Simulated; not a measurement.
All-electron atom: Fm II in [Hg] 5f12 6p4 7s1 6f2 (not the ground configuration). All-electron calculation, scalar-relativistic Kohn-Sham, BLYP, spin-polarised, spherical densities, point nucleus; open shells are filled with parallel spins first (spin-orbit coupling, left out, can overturn this in heavy ions). Program: a radial shooting solver on a logarithmic mesh with Libxc functionals.

Normalised radial functions P(r) = r R(r), r in bohr:

r          5f down    7s up
0.0005918   0.0000   0.0270
0.0008282   0.0000   0.0329
0.001159    0.0000   0.0395
0.001622    0.0000   0.0466
0.002269    0.0000   0.0534
0.003201    0.0000   0.0587
0.004479    0.0000   0.0599
0.006268    0.0000   0.0540
0.008771    0.0001   0.0373
0.01227     0.0005   0.0070
0.01718     0.0016  -0.0345
0.02403     0.0050  -0.0746
0.03363     0.0147  -0.0867
0.04706     0.0406  -0.0414
0.06586     0.1009   0.0556
0.09216     0.2184   0.1229
0.13        0.3961   0.0441
0.1819      0.5409  -0.1301
0.2545      0.4759  -0.1313
0.3562      0.0639   0.1233
0.4984     -0.5574   0.2216
0.6975     -0.9939  -0.1019
0.976      -0.9973  -0.3695
1.366      -0.7075  -0.1028
1.911      -0.3784   0.4470
2.674      -0.1499   0.7005
3.772      -0.0380   0.4863
5.279      -0.0054   0.1723
7.387      -0.0003   0.0278
10.34      0.0000   0.0016
14.46      0.0000   0.0000
20.24      0.0000   0.0000

5f down: eigenvalue -26.049 eV, 1 radial node at r = 0.370 bohr, <r> = 1.07 bohr, 90 % of the charge inside 1.69 bohr. 7s up: eigenvalue -17.546 eV, 6 radial nodes at r = 0.0131, 0.0550, 0.142, 0.308, 0.642, 1.46 bohr, <r> = 2.94 bohr, 90 % of the charge inside 4.18 bohr.

The run behind this took 0.44 s of wall time on one thread (processor not recorded).
